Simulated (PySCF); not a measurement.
The PySCF input:
```python
from pyscf import gto, scf, dft

mol = gto.M(
    atom='''
F    -0.84283472   -1.17599939   -0.49569667
As    0.01517711   -0.00256812    0.42387284
F     1.41396633   -0.12136674   -0.57011354
F    -0.62678101    1.30678257   -0.48839021
''',
    basis='def2-sv(p)',
    verbose=4,
    max_memory=1800,
)

mf = dft.RKS(mol)
mf.xc = 'camb3lyp'
mf = mf.density_fit(auxbasis='def2-universal-jkfit')
mf.kernel()
```

Task: Predict the number of basis functions from DF-CAMB3LYP/def2-SV(P) (PySCF).

Result: 74

Task: Give the HOMO-LUMO gap at the level DF-CAMB3LYP/def2-SV(P).

Result: 11.49 eV

Task: What nuclear repulsion energy does DF-CAMB3LYP/def2-SV(P) give?

Result: 325.7082 Eh

Task: Give the total energy at the level DF-CAMB3LYP/def2-SV(P).

Result: -2535.0128 Eh
